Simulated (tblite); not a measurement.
C$_{2}$H$_{6}$O$_{2}$, charge +1, doublet, at a GFN2-xTB geometry (a state made from the parent by changing its charge; the spin is typed, not shown lowest); tblite 0.6.0 with GFN1-xTB.

The tblite input:
```
$ tblite run mol.xyz --method gfn1 --charge 1 --spin 1 --efield 0,0,0.1 --json tblite.json --no-restart

# file mol.xyz
10

O      1.25431515    -0.28807363     0.47898233
C      0.64901850     0.65692133    -0.31971060
C     -0.83732322     0.33299899    -0.41881992
O     -1.23504199    -0.76109848     0.26406074
H      2.20557599    -0.14585560     0.58824908
H      0.79090590     1.68297447     0.07548486
H      1.10066030     0.69215706    -1.33157751
H     -1.46545157     1.19793153    -0.09913407
H     -1.16124329     0.22485462    -1.48100312
H     -0.49480433    -1.19820709     0.73481933
```

**Question.** Write the output that tblite gives for this input, abridged.

**Answer.** 
```
xTB calculator
 | screened Coulomb repulsion
 | Coulomb electrostatics
 |  * isotropic Klopman-Ohno-Mataga-Nishimoto electrostatics
 |  * onsite third-order electrostatics
 | DFT-D3(BJ) dispersion correction
 | Interactions (1)
 | [1] electric field

halogen bonding energy    0.0000000000000E+00 Eh
repulsion energy          1.2510638644156E-01 Eh
dispersion energy        -2.2630964362983E-03 Eh
interaction energy        0.0000000000000E+00 Eh
number of electrons       2.5000000000000E+01 e
integral cutoff           1.9731147476801E+01 bohr

------------------------------------------------------------
  cycle        total energy    energy error   density error
------------------------------------------------------------
      1     -16.09110094280  -1.6213944E+01   3.7616715E-01
      2     -16.27697764405  -1.8587670E-01   1.9095823E-01
      3     -16.25812097562   1.8856668E-02   8.7638893E-02
      4     -16.24447149025   1.3649485E-02   6.8418332E-02
      5     -16.27995632032  -3.5484830E-02   1.9335488E-02
      6     -16.28340338464  -3.4470643E-03   4.9905186E-03
      7     -16.28341870365  -1.5319007E-05   3.2025447E-03
      8     -16.28351699107  -9.8287423E-05   8.1809775E-04
      9     -16.28352097946  -3.9883877E-06   3.7433122E-04
     10     -16.28352163065  -6.5119167E-07   2.2511161E-04
     11     -16.28352218044  -5.4978936E-07   1.5501202E-05
------------------------------------------------------------

electronic energy        -1.6406365470445E+01 Eh
total energy             -1.6283522180440E+01 Eh

Post processing:
 | Mayer-Wiberg bond orders

[Info] JSON dump of results written to 'tblite.json'
```
